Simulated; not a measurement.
Total energies of MoO2(NMe2)2 (C₄H₁₂MoN₂O₂) from the program at PBE-D4/def2-TZVPD, gas phase (1 Eh = 27.2114 eV = 2625.5 kJ/mol). The reference geometry is relaxed at PBE-D4/def2-SVP.

```xyz
21

Mo    0.5152    0.2734   -1.1988
O    -0.0915   -0.4653   -2.6229
O     1.8135    1.3793   -1.3809
N     1.1236   -1.1512   -0.0099
C     2.1368   -0.9483    1.0121
C     0.5330   -2.4797   -0.0082
H     1.7061   -1.0233    2.0386
H     2.6070    0.0481    0.9042
H     2.9384   -1.7192    0.9294
H    -0.1653   -2.5988   -0.8591
H     1.3228   -3.2618   -0.0986
H    -0.0279   -2.6791    0.9354
N    -0.9636    1.2361   -0.3625
C    -0.7612    2.3588    0.5385
C    -2.3524    0.8337   -0.5106
H    -1.3762    3.2335    0.2221
H     0.3010    2.6710    0.5426
H    -1.0552    2.1047    1.5844
H    -2.4492    0.0352   -1.2713
H    -2.7756    0.4557    0.4501
H    -2.9794    1.6971   -0.8346
```

```csv
state,geometry,energy (Eh)
charge 0 singlet,reference,-487.68150
charge -1 doublet,reference,-487.67851
free Mo atom (septet),–,-68.12409
free O atom (triplet),–,-75.01069
free N atom (quartet),–,-54.53224
free C atom (triplet),–,-37.79605
free H atom (doublet),–,-0.49962
```

In the def2 sets Mo takes a core potential; there is no spin–orbit coupling.

(1) Work out the vertical electron affinity, to the doublet.

(2) What is the binding energy per atom against free atoms?

(1) E(charge 0 singlet) − E(charge -1 doublet) = -487.68150 − (-487.67851) = -0.00299 Eh = -0.08 eV; so near zero that its sign isn't settled.

(2) Atoms: 1 × (-68.12409) + 2 × (-75.01069) + 2 × (-54.53224) + 4 × (-37.79605) + 12 × (-0.49962) = -484.38959 Eh. Binding: -484.38959 − (-487.68150) = 3.29191 Eh = 89.58 eV, or 4.27 eV for each of 21 atoms (no zero-point energy, no counterpoise term).

At PBE-D4/def2-TZVPD the highest occupied level of the charge -1 doublet lies above zero (up to 2.13 eV). Energy differences disagree on whether the electron is bound (positive means bound): -0.08 eV (vertical, to the charge 0 singlet, at PBE-D4/def2-TZVPD), but 0.10 eV at PBE0-D4/def2-TZVPD. At PBE-D4/def2-TZVPD the gap within one spin of the charge -1 doublet nearly closes, so an electron or hole may be smeared out by delocalisation error.

Time and hardware: two timed runs behind this (PBE-D4/def2-TZVPD single point; inputs of 21 atoms) needed 16 s of wall time each, on one NVIDIA H100 GPU, with 2 threads of AMD EPYC 7R13. Launch command: `dft run in.yaml --threads 2 --pin off --events-out ev --progress --plain --max-ram 32768MiB --backend cuda --devices 0, --max-vram 18GiB`. The hosts and some GPUs were shared, so the times are rough. The program was a development build.
